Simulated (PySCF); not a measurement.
In(H)2(OH)(HOMe) (CH7InO2), SMILES OC.[OH][InH2] (of its parts, which are bonded in the computed structure), neutral, multiplicity 1.

Geometry optimised at B3LYP-D3(BJ)/def2-SVP. The def2 effective core potentials stand for the cores of In; spin–orbit coupling is left out.

Calculation: B3LYP-D3(BJ)/def2-SVP (PySCF 2.14.0).

Frequencies are harmonic and unscaled.

Computed vibrational spectrum:
```csv
mode,ν (cm⁻¹),IR (km/mol),moving atoms (share of kinetic energy)
1,64,0.9,"O 46 %, H 30 %, C 21 %"
2,139,19.3,"H 65 %, O 22 %"
3,164,31.2,"O 59 %, H 22 %, C 16 %"
4,197,10.8,"H 32 %, C 30 %, O 24 %, In 15 %"
5,258,13.6,"O 63 %, H 28 %"
6,304,36.9,H 93 %
7,351,30.3,H 92 %
8,381,56.6,H 94 %
9,415,136.2,"H 89 %, O 9 %"
10,537,169.8,"O 55 %, H 31 %, In 13 %"
11,573,129.1,"H 88 %, O 10 %"
12,586,59.3,"H 78 %, O 21 %"
13,781,79.7,H 92 %
14,1041,78.1,"C 49 %, O 41 %, H 10 %"
15,1086,74.5,H 89 %
16,1178,1.5,"H 79 %, C 16 %"
17,1340,17.3,"H 74 %, C 16 %, O 10 %"
18,1461,1.2,H 92 %
19,1481,6.8,H 94 %
20,1501,4.6,H 96 %
21,1761,200.1,H 99 %
22,1781,190.0,H 99 %
23,3015,73.2,H 98 %
24,3105,32.2,"H 90 %, C 10 %"
25,3144,7.5,"H 90 %, C 10 %"
26,3826,21.4,H 94 %
27,3832,70.5,H 94 %
```
